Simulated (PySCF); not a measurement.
Isomers of H3B2N. Gas-phase values, no solvent. All were run as closed-shell singlets; for `B=BN`, a diborene-like species with a very small gap, a triplet may lie lower, so its row describes the singlet and not necessarily the ground state. One relaxed conformer stands for each flexible species; it need not be the lowest. Strings in code marks are SMILES.

The HOMO–LUMO gap from two functionals at the same geometries (CAM-B3LYP-D3(BJ)/def2-TZVP), both in PySCF: PBE-D3(BJ)/def2-TZVP and TPSSh-D3(BJ)/def2-TZVP. 

```csv
species,PBE-D3(BJ)/def2-TZVP (eV),TPSSh-D3(BJ)/def2-TZVP (eV)
`B=BN`,0.35,1.37
`B=NB`,3.98,5.19
`BB=N`,3.43,4.57
```

Over these rows, drawn at random from the members with no instability flagged (it was tested for open shells, ions and some series alone), PBE minus TPSSh-D3(BJ): mean -1.12 eV, from -1.21 eV to -1.02 eV.
